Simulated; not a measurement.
Reactions of AlClH$_{6}$Si$_{2}$ (`[AlH2][SiH]([SiH3])Cl`).

Calculated with an electronic-structure code (gas phase, PBE0-D4/def2-TZVP geometries, no zero-point term in ΔE). CBS: MP2 limit from def2 TZ/QZ plus the TZ coupled-cluster correction, frozen cores. This one scheme is used for every species. DFT in def2-TZVPP. Elements past krypton have def2 core potentials. For Sn outer-core shells are correlated without core-valence functions, which leaves a few kJ/mol of doubt a bond. One conformer a species, not always the lowest. Close contacts that the SMILES don't draw, and that count in the energies: H···Al 1.92 Å in `B[S][Al]([F])[F]`; Al···F 1.99 Å in `[F][Al]([F])[S][AlH2]`.

```tsv
reaction	ωB97X-V (kJ/mol)	CCSD/CBS(def2) (kJ/mol)	CCSD(T)/CBS(def2) (kJ/mol)
`[AlH2][SiH]([SiH3])Cl` + H₂ → `[AlH2][SiH2]Cl` + SiH₄	-15	-17	-11
`[AlH2][SiH]([SiH3])Cl` + H₂ → `[AlH2][SiH2][SiH3]` + HCl	64	63	66
`[AlH2][SiH]([SiH3])Cl` + `NBO` → `OB[NH][AlH2]` + `[SiH3][SiH2]Cl`	-78	-81	-80
`[AlH2][SiH]([SiH3])Cl` + CH₃NH₂ → `CN[SiH]([SiH3])Cl` + `[AlH3]`	-57	-55	-55
`[AlH2][SiH]([SiH3])Cl` + `FC1=CB1` → `[AlH2][SiH2]Cl` + `FC1=CB1[SiH3]`	9	9	10
`[AlH2][SiH]([SiH3])Cl` + `C[SiH2]N` → `C[SiH2][NH][AlH2]` + `[SiH3][SiH2]Cl`	-102	-105	-104
`[AlH2][SiH]([SiH3])Cl` + `B[S][Al]([F])[F]` → `[F][Al]([F])[S][AlH2]` + `B[SiH]([SiH3])Cl`	-34	-34	-30
`[AlH2][SiH]([SiH3])Cl` + `C[O][AlH][NH2]` → `[NH2][AlH][SiH]([SiH3])Cl` + `C[O][AlH2]`	-10	-8	-10
`[AlH2][SiH]([SiH3])Cl` + `B[Si](O)(F)Cl` → `B[Si](F)(Cl)O[SiH3]` + `[AlH2][SiH2]Cl`	-93	-99	-94
`[AlH2][SiH]([SiH3])Cl` + `[SH][SnH3]` → `[AlH2][S][SnH3]` + `[SiH3][SiH2]Cl`	-121	-125	-126
```

Largest T1 diagnostic: 0.015, for `B[S][Al]([F])[F]`.

Wall times of runs on species here (2 to 13 atoms): PBE0-D4/def2-TZVPP single point (26 runs), 0.05 to 6.5 s each; PBE0-D4/def2-TZVP vibrational analysis (22 runs), 0.15 s to 6.6 min each. They ran on 2 to 4 threads of various AMD EPYC, Arm Neoverse and Intel Xeon processors (where recorded). Some hosts were shared with other jobs. The program was a development build.
